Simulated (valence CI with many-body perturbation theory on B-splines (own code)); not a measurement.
## A CI+MBPT run for Og CXIII

Computed by configuration interaction combined with many-body perturbation theory (CI+MBPT): four valence electrons over a frozen Dirac-Fock core [He], radial functions for each j: 11 s, 11 p, 10 d, 8 f, 5 g, 2 h, with the one-electron correlation potential Σ1 (screened to all orders), the two-electron term Σ2, the three-electron term Σ3, Breit, model QED; selected single and double excitations, second order for the rest, scaled by the run's own slope (own B-spline code, finite nucleus).

Command, and the settings that its task file holds:

```sh
python run_cv.py task.json out
```

```
atom Og  Z=118  mass_number=295  rms_radius_fm=6.1352
core [He]
valence 2s2 2p2
avg = 1
basis = M
breit = 1
cap = 32000
capref = 2000
cscale = 1
de = 0.0
dress = 0
eps = 2e-08
extrap = 1
h = 0.27
hh = 1
l2 = 3
lcore = 6
maxit = 60
n2 = 5
natural = 1
nlev = 150
nno = [5, 5, 5, 4, 2, 1]
nroot = 36
nsp = [6, 6, 5, 4, 3, 1]
pt2 = 1
qed = 1
rpa = 1
s1 = 1
s2 = 1
s3 = 1
screen = 1
tol = 2e-05
whole = 1
```

(1) Roughly how long does this run take on one core of Arm Neoverse V2, and how much memory?

Log. The first blocks belong to the next ion, which gives the ionisation energy. Fields: 2J, parity (1 odd), roots, reference size, generating configurations, candidates as configurations/state functions, variational space P, stored matrix elements, Davidson steps; e2 is the range of second-order energies in hartree. The first line gives the box (bohr), its intervals, the orbitals and the steps of their self-consistent field. Window is the range of levels sought, series limit the energy at which the first omitted orbital would enter, core excitation an estimate of the first excitation out of the core, left out the lowest levels not solved, and shifts from estimates the range by which levels moved from their first estimate, all in cm⁻¹.

```
rmax 1.3 intervals 53 orbitals 83 references ['2s2 2p2', '2s 2p3'] scf 2 t 0.4
2J=1 par=1 roots 2 ref 46 generators 2 cand 3197/4603 P 1810/2788 nnz 1.6e+06 it 4
2J=1 par=1 roots 2 ref 46 generators 2 cand 1424/1861 P 2058/3170 nnz 2.1e+06 it 4
   second order: generators 2 cand 1176/1479 e2 -0.00000 -0.00000
2J=1 par=0 roots 2 ref 44 generators 2 cand 3177/4622 P 1959/2939 nnz 1.7e+06 it 4
2J=1 par=0 roots 2 ref 44 generators 2 cand 1254/1727 P 2240/3400 nnz 2.2e+06 it 4
   second order: generators 2 cand 973/1266 e2 -0.00000 -0.00000
reference levels 1252, estimated 747, window 455147378 1/cm; series limit 465323262, core excitation 1435448921
2J=0 par=0 roots 20 ref 58 generators 19 cand 31396/49307 P 4386/6400 nnz 2.2e+06 it 5
2J=0 par=0 roots 20 ref 58 generators 19 cand 29420/46324 P 19351/30576 nnz 3.2e+07 it 5
   second order: generators 26 cand 20923/33569 e2 -0.00005 -0.00000
2J=2 par=0 roots 36 ref 134 generators 29 cand 58675/202483 P 2719/7242 nnz 4e+06 it 5
2J=2 par=0 roots 36 ref 134 generators 29 cand 57966/200414 P 9782/31999 nnz 4.3e+07 it 8
   second order: generators 37 cand 60615/224733 e2 -0.00578 -0.00173
2J=4 par=0 roots 36 ref 159 generators 28 cand 62774/317287 P 2530/7273 nnz 4.3e+06 it 5
2J=4 par=0 roots 36 ref 159 generators 28 cand 62140/315211 P 8413/31997 nnz 4.6e+07 it 7
   second order: generators 34 cand 64111/366030 e2 -0.00919 -0.00286
2J=4 par=1 roots 36 ref 152 generators 30 cand 66414/335349 P 2515/7266 nnz 4.5e+06 it 4
2J=4 par=1 roots 36 ref 152 generators 30 cand 65768/333274 P 8362/31995 nnz 4.5e+07 it 7
   second order: generators 38 cand 70120/406113 e2 -0.01030 -0.00276
2J=2 par=1 roots 36 ref 133 generators 31 cand 58757/202656 P 2847/7239 nnz 4e+06 it 5
2J=2 par=1 roots 36 ref 133 generators 31 cand 58010/200588 P 10155/31998 nnz 4.2e+07 it 7
   second order: generators 38 cand 59310/217788 e2 -0.00702 -0.00155
2J=6 par=1 roots 26 ref 125 generators 24 cand 64954/384375 P 2652/7220 nnz 3.9e+06 it 4
2J=6 par=1 roots 26 ref 125 generators 24 cand 64233/382313 P 8422/31998 nnz 4.2e+07 it 5
   second order: generators 32 cand 68611/483987 e2 -0.00898 -0.00411
2J=0 par=1 roots 17 ref 52 generators 16 cand 29061/43719 P 4354/6399 nnz 2.1e+06 it 5
2J=0 par=1 roots 17 ref 52 generators 16 cand 26852/40382 P 18159/28355 nnz 2.8e+07 it 5
   second order: generators 19 cand 16314/23784 e2 -0.00002 -0.00000
2J=6 par=0 roots 26 ref 128 generators 21 cand 61618/367208 P 2556/7226 nnz 4e+06 it 5
...
2J=10 par=0 roots 6 ref 44 generators 6 cand 23061/147568 P 6570/31999 nnz 5.5e+07 it 5
   second order: generators 9 cand 23234/183804 e2 -0.00065 -0.00023
2J=12 par=0 roots 2 ref 17 generators 2 cand 10638/64307 P 1825/6400 nnz 3.7e+06 it 4
2J=12 par=0 roots 2 ref 17 generators 2 cand 9740/60423 P 3791/18714 nnz 3.6e+07 it 5
   second order: generators 2 cand 7774/48109 e2 -0.00006 -0.00002
2J=12 par=1 roots 2 ref 22 generators 2 cand 10576/64019 P 1904/6400 nnz 3.9e+06 it 4
2J=12 par=1 roots 2 ref 22 generators 2 cand 9635/60137 P 4185/19431 nnz 3.8e+07 it 5
   second order: generators 3 cand 8914/68387 e2 -0.00007 -0.00002
left out: unestimated 397443016, estimated 468565010, shifts from estimates -7007 to 838
operators 0.2
```

The Davidson iterations converged.

No measured spectrum was set against this ion. As an estimate, large intervals hold to a few tenths of a per cent, small ones and those within an open d or f shell to about a per cent. Among the levels kept, up to 1500 cm⁻¹ of a level comes from second order outside the variational space, and about a tenth of that is noise between levels of different J, which matters for small intervals. The start configuration was taken from a lighter ion of the sequence.

```
Valence energy                            : -9229.46 hartree
Ionisation energy                         : 61402 eV
Reference configurations for the orbitals : 2s2 2p2, 2s 2p3
Radial orbitals                           : 83
Box radius                                : 1.321 bohr
Largest variational space                 : 31999
Lowest levels                             : (2s^2 2p1/2^2) J=0 0, (2s^2 2p1/2 2p3/2) J=1 15253, (2s^2 2p1/2 2p3/2) J=2 15258, (2s 2p1/2^2 2p3/2) J=2 15687, (2s 2p1/2^2 2p3/2) J=1 15871, (2s^2 2p3/2^2) J=2 30698, (2s^2 2p3/2^2) J=0 30831, (2s 2p1/2 2p3/2^2) J=2 [a] 30947, (2s 2p1/2 2p3/2^2) J=3 30974, (2s 2p1/2 2p3/2^2) J=0 31163, (2s 2p1/2 2p3/2^2) J=2 [b] 31191, (2s 2p1/2 2p3/2^2) J=1 [a] 31197, (2s 2p1/2 2p3/2^2) J=1 [b] 31199, (2p1/2^2 2p3/2^2) J=2 31665 eV
```

Levels are named by their leading jj configuration (3d3/2^4 stands for four electrons in 3d with j = 3/2), which in mixed levels can hold well under half, so a name can repeat and another be missing. Letters in brackets count levels of one name in rising energy.

## Answers

(1) 2.2 min on 1 thread of Arm Neoverse V2, with other jobs on the host, peak memory 0.89 GiB.
